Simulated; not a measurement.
Program: an electronic-structure code. Geometries: PBE0-D4/def2-TZVP. ΔE: electronic, gas phase. CBS: MP2 limit from def2 TZ/QZ plus the TZ coupled-cluster correction, frozen cores. Functionals use def2-TZVPP. B3LYP here is the variant with VWN-RPA as its local correlation; programs differ in this. One conformer a species, not always the lowest.

Consider the ligand exchange at the Si–C bond: `Cl[SiH2]C[SiH2]Cl` + `C=C[SiH](N)Cl` → `C=C[SiH](Cl)N[SiH2]Cl` + `C[SiH2]Cl`.

`Cl[SiH2]C[SiH2]Cl`:

Cartesian coordinates in Å:
```
Cl -3.291 -0.377 0.381
Si -1.343 -0.871 -0.059
C -0.244 0.608 0.204
Si 1.564 0.319 -0.129
Cl 2.620 2.052 0.209
H -1.303 -1.318 -1.471
H -0.953 -1.987 0.835
H -0.592 1.420 -0.444
H -0.356 0.945 1.240
H 1.789 -0.072 -1.541
H 2.110 -0.721 0.775
```

`C=C[SiH](N)Cl`:

```xyz
11

C     1.368   -0.628    1.371
C     0.306   -0.840    0.600
Si   -0.143    0.162   -0.889
N    -1.744    0.716   -0.719
Cl    1.276    1.667   -1.082
H     2.066    0.178    1.166
H     1.584   -1.249    2.235
H    -0.361   -1.664    0.851
H    -0.080   -0.596   -2.159
H    -2.037    1.158    0.138
H    -2.235    1.096   -1.512
```

`C=C[SiH](Cl)N[SiH2]Cl`:

Cartesian coordinates in Å:
```
C -0.027 -1.752 -1.582
C 0.705 -1.127 -0.664
Si 0.041 -0.816 1.029
Cl 1.334 -1.531 2.466
N -0.146 0.878 1.268
Si -0.169 2.112 0.081
Cl -1.935 2.167 -0.984
H -1.033 -2.103 -1.369
H 0.341 -1.941 -2.587
H 1.709 -0.799 -0.922
H -1.227 -1.558 1.221
H -0.445 1.164 2.191
H -0.044 3.419 0.763
H 0.900 1.887 -0.912
```

`C[SiH2]Cl`:

Z-matrix (Å, degrees):
```
C
Si 1 1.857
H 1 1.092 2 110.8
H 1 1.094 2 110.0 3 119.8
H 1 1.092 2 110.8 3 -120.4
Cl 2 2.062 1 109.6 3 60.1
H 2 1.483 1 111.6 3 178.7
H 2 1.483 1 111.5 3 -58.5
```

**Question.** Is it downhill or uphill in electronic energy at CCSD(T)/CBS, and by how much? (Best estimate.)

**Answer.** The calculation gave: Downhill: ΔE = -14.1 kcal/mol.

**Question.** What do these levels give: PBE-D4, B3LYP-D4, B2PLYP, SCS-MP2/def2-TZVPP, HF/def2-QZVPP, MP2/def2-QZVPP? (An estimate is asked.)

**Answer.** Computed: PBE-D4 -12.6, B3LYP-D4 -14.9, B2PLYP -14.3, SCS-MP2/def2-TZVPP -14.9, HF/def2-QZVPP -16.0, MP2/def2-QZVPP -14.6 kcal/mol.

Largest T1 diagnostic among the species: 0.010.

In def2-TZVPP, CCSD(T) changes the Hartree–Fock value by +1.5 kcal/mol (the triples alone add +0.2 kcal/mol) and MP2 changes it by +1.2 kcal/mol. The D4 term adds −1.1 kcal/mol with B3LYP and −0.8 kcal/mol with PBE0; it sums over pairs of atoms, weighted by their polarisabilities, and B3LYP, whose exchange is more repulsive, gets the larger term.

Wall-clock times of runs on species here (8 to 14 atoms): PBE-D4/def2-TZVPP single point (4 runs), 2.5 to 7 s each on 2 to 4 threads, plus one NVIDIA H100 GPU for one of the runs; B3LYP-D4/def2-TZVPP single point (4 runs), 4.3 to 18 s each on 2 to 4 threads, plus one NVIDIA H100 GPU for one of the runs; CCSD(T)/def2-TZVPP single point (4 runs), 7 s to 2.2 min each on 2 to 4 threads, plus one NVIDIA H100 GPU for 2 of the runs; PBE0-D4/def2-TZVP vibrational analysis (3 runs), 74 s to 2.9 min each on 2 to 4 threads, plus one NVIDIA H100 GPU for one of the runs. The processor was AMD EPYC 7R13 (where recorded). Some hosts and some GPUs were shared, so the times are rough. The program was a development build.
